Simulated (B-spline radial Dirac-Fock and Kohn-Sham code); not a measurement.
**Ionisation of each subshell: No²⁰⁺**

System: nobelium as No²⁰⁺, configuration [Xe] 4f14 5d10 5f2 6s2; nuclear rms radius 5.8989 fm (A = 259).

Model: multi-electron Dirac-Fock with separately optimised hole states, Breit and Lamb-shift corrections added in first order. Program: a radial B-spline solver. Correlation energy is missing from these numbers. Energies are counted from the vacuum level.

All terms are in eV, carry their sign (relaxation lowers the binding energy) and add up to the binding energy; ⟨r⟩ is the mean radius of the orbital in the initial state.

```
subshell  −ε (Koopmans)  relaxation    Breit      QED  binding energy  ⟨r⟩ (bohr)
       K       150856.0     -106.19  -693.54  -372.07        149684.2       0.012
      L1        29934.4      -59.52   -91.40   -66.07         29717.4       0.048
      L2        28968.5      -66.32  -151.70    -8.95         28741.6       0.038
      L3        22477.4      -57.67   -73.54    -9.40         22336.8       0.050
      M1         8237.7      -30.45   -19.05   -15.41          8172.8       0.125
      M2         7793.7      -32.37   -31.80    -2.55          7726.9       0.117
      M3         6244.6      -27.75   -14.48    -2.64          6199.7       0.138
      M4         5562.9      -31.82   -13.52     0.99          5518.5       0.118
      M5         5272.1      -30.39    -9.03     0.31          5233.0       0.124
      N1         2603.8      -11.24    -4.79    -4.25          2583.5       0.269
      N2         2395.3      -11.56    -8.05    -0.59          2375.1       0.266
      N3         1964.5       -9.37    -3.18    -0.65          1951.3       0.304
      N4         1639.0       -9.86    -2.60     0.32          1626.9       0.297
      N5         1562.9       -9.26    -1.47     0.14          1552.4       0.308
      N6         1134.1      -10.49    -0.41     0.32          1123.5       0.290
      N7         1112.9      -10.16     0.10     0.25          1103.1       0.295
      O1          958.1       -2.55    -1.31    -1.18           953.1       0.540
      O2          866.4       -2.49    -2.12    -0.13           861.6       0.553
      O3          747.1       -1.82    -0.78    -0.15           744.4       0.622
      O4          606.8       -1.66    -0.54     0.10           604.7       0.657
      O5          587.7       -1.49    -0.27     0.06           586.0       0.678
    O6,7          428.8       -1.05     0.07     0.08           427.9       0.765
      P1          445.2       -0.40    -0.44    -0.40           444.0       0.996
```

For the deepest level, K (1s), the Breit terms make up -0.463 % of the binding energy, QED -0.249 % and orbital relaxation -0.071 %.

Spin-orbit splittings: 2p 6404.8 eV, 3p 1527.2 eV, 3d 285.5 eV, 4p 423.8 eV, 4d 74.54 eV, 4f 20.40 eV, 5p 117.3 eV, 5d 18.72 eV.

Going to the tabulated ground configuration of the next ion removes an electron from O6,7 (5f), computed at 427.9 eV. NIST lists 448 ± 22 eV as the ionisation energy of this species (theoretical), +20.11 eV from the computed value, within the stated uncertainty.
